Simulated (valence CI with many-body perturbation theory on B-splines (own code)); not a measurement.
## Hs⁷⁶⁺: calculated level list

Computed by valence CI with perturbative core correlation (CI+MBPT): four valence electrons over a frozen Dirac-Fock core [Ar] 3d10, a basis of 11 s, 11 p, 9 d, 7 f, 5 g, 2 h, 1 i functions for each j, with the one-electron correlation potential Σ1, the two-electron term Σ2, the three-electron term Σ3, Breit, model QED; selected CI, second order for the rest (own B-spline code, finite nucleus).

The last digits are not significant, and no measured levels were compared; by estimate large intervals hold to a few tenths of a per cent, small ones and those within an open d or f shell to about a per cent.

Levels 1 to 45 of 75, with energies above the lowest level, (4s^2 4p1/2^2) J=0. "Leading %" is the weight of the configuration and term that name the level; weights of strongly mixed levels are sums over their largest components and can fall short. In the jj column 3d3/2^4 stands for four electrons in 3d with j = 3/2. Lifetimes count E1, E2, E3, M1 and M2 decay at the calculated energies, and are blank where another channel may lead or the interval is too uncertain; long ones can be off by a factor of two.

```tsv
No.	Configuration	Term	J	E (eV)	Leading %	Second component	g	Lifetime	Leading jj
1	4s²4p²	³P	0	0.0	67	32 % 4s²4p² ¹S			4s^2 4p1/2^2 (100 %)
2	4s²4p²	³P	1	762.1	100		1.489	412 ps	4s^2 4p1/2 4p3/2 (100 %)
3	4s²4p²	¹D	2	768.8	66	34 % 4s²4p² ³P	1.155	1.83 ns	4s^2 4p1/2 4p3/2 (100 %)
4	4s4p³	³P°	2	960.8	49	24 % 4s4p³ ⁵S°	1.499	11.5 ps	4s 4p1/2^2 4p3/2 (99 %)
5	4s4p³	¹P°	1	984.3	30	28 % 4s4p³ ³D°	1.118	82.5 fs	4s 4p1/2^2 4p3/2 (94 %)
6	4s²4p4d	³F°	2	1041.0	75	20 % 4s²4p4d ¹D°	0.750	15.3 ps	4s^2 4p1/2 4d3/2 (100 %)
7	4s²4p4d	³D°	1	1074.7	48	30 % 4s²4p4d ¹P°	0.841	25.2 fs	4s^2 4p1/2 4d3/2 (94 %)
8	4s²4p4d	³P°	2	1200.8	48	35 % 4s²4p4d ³D°	1.279	487 fs	4s^2 4p1/2 4d5/2 (99 %)
9	4s²4p4d	³F°	3	1203.1	47	30 % 4s²4p4d ¹F°	1.099	593 fs	4s^2 4p1/2 4d5/2 (100 %)
10	4s4p²4d	³D	1	1242.0	48	34 % 4s4p²4d ⁵F	0.470	5.38 ps	4s 4p1/2^2 4d3/2 (100 %)
11	4s4p²4d	³D	2	1249.2	30	15 % 4s4p²4d ⁵F	1.103	5.22 ps	4s 4p1/2^2 4d3/2 (99 %)
12	4s4p²4d	³D	3	1397.2	38	16 % 4s4p²4d ⁵D	1.327	587 fs	4s 4p1/2^2 4d5/2 (98 %)
13	4s4p²4d	³D	2	1411.1	26	24 % 4s4p²4d ³F	1.039	541 fs	4s 4p1/2^2 4d5/2 (99 %)
14	4s²4p4f	³G	3	1494.5	73	19 % 4s²4p4f ¹F	0.812	759 fs	4s^2 4p1/2 4f5/2 (100 %)
15	4s²4p4f	³F	2	1505.3	44	31 % 4s²4p4f ¹D	0.890	827 fs	4s^2 4p1/2 4f5/2 (96 %)
16	4s²4p²	³P	2	1537.9	64	33 % 4s²4p² ¹D	1.304	11.7 ps	4s^2 4p3/2^2 (96 %)
17	4s²4p4f	³D	3	1547.2	53	30 % 4s²4p4f ³F	1.193	1.29 ps	4s^2 4p1/2 4f7/2 (99 %)
18	4s²4p4f	³G	4	1548.0	42	32 % 4s²4p4f ¹G	1.072	1.64 ps	4s^2 4p1/2 4f7/2 (100 %)
19	4s²4p²	¹S	0	1552.3	67	32 % 4s²4p² ³P		89.4 ps	4s^2 4p3/2^2 (99 %)
20	4s4p²4f	³F°	2	1695.9	45	30 % 4s4p²4f ⁵G°	0.656	559 fs	4s 4p1/2^2 4f5/2 (98 %)
21	4s4p²4f	³F°	3	1698.5	28	14 % 4s4p²4f ³G°	1.056	702 fs	4s 4p1/2^2 4f5/2 (96 %)
22	4s4p³	³D°	2	1713.6	48	48 % 4s4p³ ⁵S°	1.542	206 fs	4s 4p1/2 4p3/2^2 (98 %)
23	4s4p³	³D°	3	1730.5	96		1.309	245 fs	4s 4p1/2 4p3/2^2 (96 %)
24	4s4p³	³P°	0	1738.3	95	5 % 4s²4p4d ³P°		109 fs	4s 4p1/2 4p3/2^2 (95 %)
25	4s4p²4f	³F°	4	1745.5	40	17 % 4s4p²4f ⁵D°	1.244	1.46 ps	4s 4p1/2^2 4f7/2 (100 %)
26	4s4p²4f	³F°	3	1752.3	25	23 % 4s4p²4f ³G°	1.013	1.29 ps	4s 4p1/2^2 4f7/2 (99 %)
27	4s4p³	³P°	1	1752.9	37	23 % 4s4p³ ³S°	1.302	61.1 fs	4s 4p1/2 4p3/2^2 (95 %)
28	4s4p³	¹D°	2	1754.1	70	14 % 4s4p³ ³D°	1.081	47.0 fs	4s 4p1/2 4p3/2^2 (92 %)
29	4s4p³	³S°	1	1756.8	31	29 % 4s4p³ ³P°	1.327	37.6 fs	4s 4p1/2 4p3/2^2 (99 %)
30	4s²4p4d	³D°	2	1831.6	49	20 % 4s²4p4d ¹D°	1.049	28.1 fs	4s^2 4p3/2 4d3/2 (91 %)
31	4s²4p4d	³F°	3	1833.6	50	38 % 4s²4p4d ¹F°	1.066	44.0 fs	4s^2 4p3/2 4d3/2 (98 %)
32	4s²4p4d	³P°	0	1834.9	95	5 % 4s4p³ ³P°		35.4 fs	4s^2 4p3/2 4d3/2 (95 %)
33	4s²4p4d	³P°	1	1835.1	53	37 % 4s²4p4d ³D°	1.082	33.5 fs	4s^2 4p3/2 4d3/2 (95 %)
34	4p⁴	³P	2	1950.9	58	28 % 4p⁴ ¹D	1.302	58.8 fs	4p1/2^2 4p3/2^2 (86 %)
35	4s²4p4d	³F°	4	1956.1	99		1.238	159 ps	4s^2 4p3/2 4d5/2 (99 %)
36	4p⁴	¹S	0	1965.3	54	28 % 4p⁴ ³P		60.4 fs	4p1/2^2 4p3/2^2 (83 %)
37	4s²4p4d	¹D°	2	1966.2	44	43 % 4s²4p4d ³P°	1.212	759 fs	4s^2 4p3/2 4d5/2 (99 %)
38	4s²4p4d	³D°	3	1984.5	66	31 % 4s²4p4d ¹F°	1.214	284 fs	4s^2 4p3/2 4d5/2 (98 %)
39	4s4p²4d	⁵D	1	1987.9	49	24 % 4s4p²4d ⁵F	1.099	1.72 ps	4s 4p1/2 4p3/2 4d3/2 (100 %)
40	4s4p²4d	⁵D	0	1988.4	76	12 % 4s4p²4d ³P		380 fs	4s 4p1/2 4p3/2 4d3/2 (91 %)
41	4s4p²4d	⁵F	2	1989.0	42	16 % 4s4p²4d ³F	1.063	246 fs	4s 4p1/2 4p3/2 4d3/2 (94 %)
42	4s²4p4d	¹P°	1	1990.8	62	27 % 4s²4p4d ³P°	1.072	425 fs	4s^2 4p3/2 4d5/2 (98 %)
43	4s4p²4d	⁵F	3	1993.8	40	35 % 4s4p²4d ³F	1.110	1.09 ps	4s 4p1/2 4p3/2 4d3/2 (99 %)
44	4s4p²4d	³G	4	2008.6	33	21 % 4s4p²4d ¹G	1.136	6.14 ps	4s 4p1/2 4p3/2 4d3/2 (98 %)
45	4s4p²4d	³F	2	2020.6	61	11 % 4s4p²4d ³P	0.926	61.9 fs	4s 4p1/2 4p3/2 4d3/2 (96 %)
```

The ionisation energy to 4s²4p ²P°1/2 of the next ion comes out as 6842.3 eV (NIST: 6840 ± 110 eV (theoretical)). All 75 levels together are meant to be complete up to 2251.3 eV.

The run behind this took 6.1 min of wall time on one thread of Arm Neoverse N1. The host was shared, so the time is rough.
